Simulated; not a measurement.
O, configuration [He] 2s2 2p4.

All-electron calculation, non-relativistic Kohn-Sham, PBEsol, spin-unpolarised, spherical densities, point nucleus. Program: a radial shooting solver on a logarithmic mesh with Libxc functionals.

Energy parts (eV):
part                     energy
total                 -2032.491
kinetic                2025.886
electron-nucleus      -4830.031
Hartree                 989.388
exchange-correlation   -217.734

Orbitals (lengths in bohr, moments of r in powers of bohr; <r^-3> diverges for s and p1/2):
[
 {"orbital": "1s", "occ.": "2", "eigenvalue (eV)": "-512.3372", "<r^4>": "0.007681", "<r^-3>": "-"},
 {"orbital": "2s", "occ.": "2", "eigenvalue (eV)": "-23.7620", "<r^4>": "5.098", "<r^-3>": "-"},
 {"orbital": "2p", "occ.": "4", "eigenvalue (eV)": "-8.9813", "<r^4>": "12.33", "<r^-3>": "5.093"}
]

The highest occupied level is 2p at -8.981 eV. Summed over all electrons, <r^2> = 11.82 bohr^2, which gives a Langevin (diamagnetic) susceptibility term of -9.36 x 10^-6 cm^3/mol.

Cost: the calculation behind this took 0.05 s (wall time) on one thread (processor not recorded).
